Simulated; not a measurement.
Reactions of CH6FNOSi (`CO[SiH](N)F`).

Isolated molecules relaxed with PBE0-D4/def2-TZVP; ΔE leaves out vibrations. CBS: MP2 limit from def2 TZ/QZ plus the TZ coupled-cluster correction, frozen cores. This one scheme is used for every species. Functionals use def2-TZVPP. Elements past krypton have def2 core potentials. For Sn outer-core shells are correlated without core-valence functions, which leaves a few kJ/mol of doubt a bond. Each species was taken in one conformer, which may not be the lowest.

```
                                                                            reaction  MP2/CBS(def2) (eV)  PBE0-D4 (eV)  CCSD(T)/CBS(def2) (eV)
`CO[SiH](N)F` + `N[SiH](F)[SiH2][SiH3]` → `CO[Si@@H](N)[Si@H](N)F` + `F[SiH2][SiH3]`                0.59          0.60                    0.60
        `CO[SiH](N)F` + `N[SiH](Cl)N[SiH3]` → `N[Si@H](F)N[Si@@H](N)Cl` + `CO[SiH3]`                0.05          0.05                    0.06
                               `CO[SiH](N)F` + `BC(C)=N` → `CO[SiH](C)N` + `BC(=N)F`                1.83          1.60                    1.77
                            `CO[SiH](N)F` + `N[SiH2]N` → `N[SiH2]N[SiH](N)F` + CH₃OH                0.33          0.28                    0.33
                    `CO[SiH](N)F` + `CO[SiH](C)N` → `CO[Si@@H](N)[Si@H](N)F` + `COC`                2.40          2.07                    2.28
         `CO[SiH](N)F` + `N[SiH2][Si](N)(O)O` → `N[SiH](F)[Si](N)(O)O` + `CO[SiH2]N`                0.05          0.05                    0.07
                       `CO[SiH](N)F` + `CO[SiH2]Cl` → `CO[SiH](F)O[SiH2]Cl` + CH₃NH₂               -0.78         -0.73                   -0.77
                  `CO[SiH](N)F` + `CN[SiH2][SiH3]` → `CO[SiH2]F` + `CN[SiH2][SiH2]N`                0.36          0.40                    0.38
                                          `CO[SiH](N)F` + NH₃ → `N[SiH](N)F` + CH₃OH                0.46          0.42                    0.46
                         `CO[SiH](N)F` + `[OH][SnH3]` → `N[SiH](F)[O][SnH3]` + CH₃OH               -0.27         -0.25                   -0.28
```

Largest T1 diagnostic: 0.015, for `BC(C)=N`.

Wall-clock times of runs on species here (4 to 16 atoms): PBE0-D4/def2-TZVPP single point (27 runs), 0.46 to 12 s each on 2 to 4 threads, plus one NVIDIA H100 GPU for 8 of the runs; PBE0-D4/def2-TZVP vibrational analysis (16 runs), 7.5 s to 3.7 min each on 2 to 4 threads, plus one NVIDIA H100 GPU for one of the runs. They ran on various AMD EPYC, Arm Neoverse and Intel Xeon processors (where recorded). Some hosts and some GPUs were shared, and the program was a development build.
